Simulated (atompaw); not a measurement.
Building the PAW (atompaw) potential for platinum (PBE, scalar-relativistic).

Pt, PAW, made with atompaw 4.2.0.5 (PBE, scalar-relativistic). Core [Xe], reference 4f14 5d10 6s0 6p0. Waves: 6s (bound, empty): rc 1.90 bohr; 6s channel at 1.4 Ry: rc 2.85 bohr; 6p (bound, empty): rc 2.85 bohr; 6p channel at 3.1 Ry: rc 2.85 bohr; 5d (bound): rc 2.85 bohr; 5d channel at 0.35 Ry: rc 2.85 bohr; 4f (bound): rc 1.00 bohr; 4f channel at -2.7 Ry: rc 1.00 bohr. Local part: bessel scheme, radius 2.30 bohr. Core correction: smooth core density matched at 2.70 bohr. Augmentation charge: gaussian compensation charge, radius 2.20 bohr; PAW radius 2.85 bohr; waves and projectors: modrrkj vanderbiltortho.

All-electron outer shells of the reference configuration (PBE, scalar-relativistic, ld1.x):

```json
{"shell": "5s", "level (eV)": "-99.40", "outermost node (bohr)": "0.49", "outermost maximum (bohr)": "0.87"}
{"shell": "4f", "level (eV)": "-67.59", "outermost node (bohr)": "–", "outermost maximum (bohr)": "0.38"}
{"shell": "5p", "level (eV)": "-53.73", "outermost node (bohr)": "0.53", "outermost maximum (bohr)": "0.98"}
{"shell": "6s", "level (eV)": "-4.89", "outermost node (bohr)": "1.15", "outermost maximum (bohr)": "2.44"}
{"shell": "5d", "level (eV)": "-4.46", "outermost node (bohr)": "0.57", "outermost maximum (bohr)": "1.28"}
{"shell": "6p", "level (eV)": "-0.56", "outermost node (bohr)": "1.37", "outermost maximum (bohr)": "4.03"}
```

Problem. Does this generation succeed?

Solution. No. atompaw 4.2.0.5 stopped with "atompaw: The overlap operator has at least one negative eigenvalue!": the overlap operator built from these waves and projectors is not positive definite.

Run time: the atompaw run behind this lasted 12 s of wall time on one thread (processor not recorded).
